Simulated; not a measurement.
Molecule: trihydroxysilane, sum formula H4SiO3 (charge 0, singlet). 
Coordinates optimised at B3LYP-D3(BJ)/def2-TZVP:
```
Si
O 1 1.6348
H 2 0.9613 1 118.22
O 1 1.6377 2 109.18 3 45.11
H 4 0.9606 1 117.30 2 -147.25
O 1 1.6461 2 114.28 3 -72.19
H 6 0.9602 1 118.55 2 -64.93
H 1 1.4697 2 104.43 3 166.63
```

Total electronic energies in hartree. Correlated levels leave the core frozen unless marked. No spin-orbit coupling. Non-relativistic. CBS marks a two-point X^-3 extrapolation of the correlation energy; Hartree-Fock from the larger set.

```csv
level,program,energy (Eh)
PBE0/def2-TZVP,unnamed code,-517.47722
LC-wPBE-D3(BJ)/def2-TZVPD,unnamed code + dftd3,-517.63198
B2GP-PLYP-D3(BJ)/def2-TZVPD,unnamed code + dftd3,-517.50854
MP2/6-31G,unnamed code,-516.22228
MP2/aug-cc-pV(D+d)Z,unnamed code,-516.76009
RI-MP2/aug-cc-pV(T+d)Z,unnamed code,-517.00255
SCS-MP2/aug-cc-pV(D+d)Z,unnamed code,-516.74111
SCS-MP2/cc-pV(Q+d)Z,unnamed code,-517.06143
"CCSD(T)/CBS(cc-pV(T+d)Z,cc-pV(Q+d)Z)",unnamed code,-517.1590
```

Totals of different functionals don't rank their quality; only differences between species are comparable.
